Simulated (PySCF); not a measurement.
This PySCF input asks for the NMR shieldings of SMILES [O]1[GeH2][NH][CH2][GeH2][CH2]1, C2H9Ge2NO; the geometry comes from GFN2-xTB.

```python
import basis_set_exchange as bse
import numpy as np
from pyscf import gto, dft
from pyscf.prop import nmr

atoms = """
C    -1.237207   -0.930790   -0.160988
N    -1.516932    0.428870    0.297209
Ge   -0.404792    1.814973   -0.094696
O     1.210054    1.313364    0.333060
C     1.785518    0.080267   -0.059789
Ge    0.606642   -1.466760    0.365802
H    -1.965147   -1.612574    0.292362
H    -1.346772   -1.037101   -1.251088
H    -2.503082    0.638880    0.214147
H    -0.663139    2.941643    0.849202
H    -0.400760    2.242624   -1.561696
H     2.001859    0.085760   -1.136020
H     2.747119    0.002997    0.458540
H     1.031942   -2.695906   -0.399312
H     0.650284   -1.798258    1.831355
"""
names = dict.fromkeys(["C", "N", "Ge", "O", "H"], "pcSseg-1")
basis = {el: gto.basis.parse(bse.get_basis(n, elements=[el], fmt="nwchem")) for el, n in names.items()}
mol = gto.M(atom=atoms, basis=basis, charge=0, verbose=0)
mf = dft.RKS(mol, xc="PBE0")
mf.grids.level = 2
mf.grids.alignment = dft.numint.BLKSIZE   # the property module wants whole blocks of grid points
mf.conv_tol = 1e-9
mf.kernel()

calc = nmr.RKS(mf)   # GIAO
C = mf.mo_coeff
Co = C[:, mf.mo_occ > 0]
resp = mf.gen_response(singlet=True, hermi=2)
def vind(x):   # induced exchange potential for any number of trial vectors
    d = np.einsum("pi,xij,qj->xpq", C, 2 * x.reshape(-1, C.shape[1], Co.shape[1]), Co, optimize=True)
    return np.einsum("xpq,pi,qj->xij", resp(d - d.transpose(0, 2, 1)), C, Co, optimize=True).ravel()
mo1, _ = nmr.rhf.solve_mo1(calc, with_cphf=vind)
sigma = calc.kernel(mo1)
for i, s in enumerate(sigma):   # ppm
    print("%2d %-2s %9.2f" % (i, mol.atom_pure_symbol(i), np.trace(s) / 3))
```

**Question.** Give the expected output.

**Answer.** 
```
 0 C     152.11
 1 N     245.56
 2 Ge   1348.93
 3 O     333.11
 4 C     126.65
 5 Ge   1537.99
 6 H      28.35
 7 H      28.14
 8 H      31.95
 9 H      27.10
10 H      25.91
11 H      26.98
12 H      26.99
13 H      28.10
14 H      27.56
```

These numbers come from an equivalent density-fitted implementation of the same equations, which agrees with the script to about 0.01 ppm for H and up to a few tenths of a ppm for heavy atoms, so last digits may differ.

Relativistic effects, spin–orbit coupling among them, are left out; they matter for Ge and for the light atoms bonded to it.

Size and cost of the density-fitted run: 195 basis functions, 61 s wall time on 1 thread of an Arm Neoverse N1, shared host; peak memory 1 GiB.
